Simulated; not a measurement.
Program: an electronic-structure code. Geometries: PBE0-D4/def2-TZVP. ΔE: electronic, gas phase. CCSD(T)/CBS adds triple-zeta CCSD(T) − MP2 to the extrapolated MP2 energy (def2 sets, frozen cores). DFT in def2-TZVPP. B3LYP here is the variant with VWN-RPA as its local correlation; programs differ in this. Elements past krypton have def2 core potentials. For Sb outer-core shells are correlated without core-valence functions, which leaves a few kJ/mol of doubt a bond. Each species was taken in one conformer, which may not be the lowest.

Reaction (redistribution): `O[PH][SbH2]` + `O[SiH2]OC[SiH3]` → `[SiH3]C[O][SbH2]` + `O[SiH2]PO`

**Question.** Is it downhill or uphill in electronic energy at CCSD(T)/CBS, and by how much? (An estimate is asked.)

**Answer.** The calculation gave: Uphill: ΔE = +1.38 eV.

**Question.** What do these levels give: PBE0-D4, r2SCAN, PBE0, B3LYP, CCSD/def2-TZVPP, HF/CBS(def2)? (Estimate.)

**Answer.** Computed: PBE0-D4 1.38, r2SCAN 1.39, PBE0 1.40, B3LYP 1.41, CCSD/def2-TZVPP 1.43, HF/CBS(def2) 1.54 eV.

Largest T1 diagnostic among the species: 0.014.

In def2-TZVPP, CCSD(T) changes the Hartree–Fock value by −0.16 eV (the triples alone add −0.03 eV) and MP2 changes it by −0.10 eV. From PBE to PBE0 (25 % exact exchange), in def2-TZVPP and without D4, ΔE moves by +0.10 eV.

Wall-clock times of runs on species here (7 to 13 atoms): PBE0-D4/def2-TZVPP single point (4 runs), 3.5 to 13 s each; CCSD(T)/def2-TZVPP single point (4 runs), 1.9 to 4.2 min each. They ran on 2 to 4 threads of Arm Neoverse V1 or Intel Xeon at 2.5 GHz. The hosts were shared with other jobs. The program was a development build.
